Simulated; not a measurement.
Reaction (formal exchange of groups at a B–C bond): `BCC(C)N` + `CC(C)=CF` → `B/C(C)=C/F` + `CCC(C)N`

Isolated molecules relaxed with PBE0-D4/def2-TZVP; ΔE leaves out vibrations. CCSD(T)/CBS adds triple-zeta CCSD(T) − MP2 to the extrapolated MP2 energy (def2 sets, frozen cores). One conformer a species, not always the lowest.

```csv
species,MP2/CBS(def2) energy (Eh)
`BCC(C)N`,-199.56403
`CC(C)=CF`,-256.11800
`B/C(C)=C/F`,-242.24219
`CCC(C)N`,-213.45081
```

Work out ΔE.

ΔE = (-242.24219) + (-213.45081) − (-199.56403) − (-256.11800) = -0.01097 Eh = -28.8 kJ/mol. CCSD(T)/CBS gives -26.9 kJ/mol.

Largest T1 diagnostic among the species: 0.012.

Wall times of runs on species here: PBE0-D4/def2-TZVP vibrational analysis (2 runs), 93 s to 4 min each. They ran on 4 threads of Intel Xeon Platinum 8375C (where recorded). Some shared hosts; development build.
